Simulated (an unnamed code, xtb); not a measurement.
# Relative energy of two structures of CH2CuFO

Structure a is a singlet given by its coordinates and structure b is a singlet given by its coordinates. Both are isolated molecules in the gas phase, relaxed with PBE0-D3(BJ)/def2-SVP.

a (Å):

```csv
atom,x (Å),y (Å),z (Å)
C,-0.1549,0.4165,0.2275
Cu,0.2058,0.6690,-1.5381
F,0.4961,0.8847,-3.2502
O,0.6126,0.7502,1.2211
H,0.2368,0.5287,2.0892
H,-1.0936,-0.0594,0.5903
```

Close contacts (Å): C1–Cu2 1.82, C1–O4 1.30, Cu2–F3 1.75, C1–H6 1.11, O4–H5 0.97.

b (Å):

```xyz
6

C    -0.4663    0.4764    0.4835
Cu    1.1076   -0.7898   -1.6451
F    -1.6177    0.1753   -0.0509
O     0.5771    0.1751   -0.0105
H    -0.5788    1.0332    1.4298
H     1.5296   -1.5167   -2.8763
```

Close contacts (Å): C1–F3 1.30, C1–O4 1.19, Cu2–O4 1.97, C1–H5 1.10, Cu2–H6 1.49.

Energies in hartree; the thermal terms are from PBE0-D3(BJ)/def2-SVP harmonic frequencies (ideal gas, rigid rotor, one conformer each, 298.15 K, 1 atm) and include the zero-point energy:

|  | a | b |
| --- | --- | --- |
| E, CCSD(T)/def2-TZVP | −1853.611053 | −1853.618460 |
| zero-point energy | 0.032399 | 0.028827 |
| H(298 K) − E | 0.038558 | 0.035140 |
| G(298 K) − E | 0.003419 | −0.000892 |

Question: Work out ΔE, ΔE₀, ΔH and ΔG for a → b in kJ/mol (1 Eh = 2625.50 kJ/mol) and the equilibrium ratio [b]/[a].

Answer: 1. ΔE = −1853.618460 − (−1853.611053) = −0.007407 Eh = −19.45 kJ/mol.
2. ΔE₀ = ΔE + ΔZPE = −0.007407 + (−0.003572) Eh = −28.83 kJ/mol.
3. ΔH = ΔE + (−0.003418) Eh = −28.42 kJ/mol.
4. ΔG = ΔE + (−0.004311) Eh = −30.77 kJ/mol, so ΔS = (ΔH − ΔG)/T = +7.9 J/(mol K).
5. kT = 0.9442 mEh, so K = [b]/[a] = exp(−ΔG/kT) = exp(+12.41) ≈ 2.5 × 10^5.

Structure b is favoured at this temperature. An error of 4 kJ/mol in ΔG would change K by a factor of 5. MP2/def2-TZVP found them nearly level. HF/STO-3G gave ΔE the other sign. Large T1 diagnostics make the coupled-cluster value less sure. Mirror images and further conformers aren't counted.

Other levels gave ΔE = −122.1 (GFN2-xTB); +178.5 (HF/STO-3G, GFN2-xTB geometries); −9.9 (r2SCAN-D4/def2-SVP, GFN2-xTB geometries); −52.4 (PBE0-D3(BJ)/def2-SVP); −82.0 (HF/def2-TZVP); +1.7 (MP2/def2-TZVP) kJ/mol. The correlated steps freeze 8 core orbitals; the last core shell of Cu is correlated, in a basis made for valence electrons. Programs: unnamed code, xtb 6.7.1.

Wall times with 6 atoms in the input: unnamed code (10 runs), 5.7 s to 4.9 min each. They ran on one thread of AMD EPYC (Zen 3). The hosts were shared, and the unnamed code was a development build.
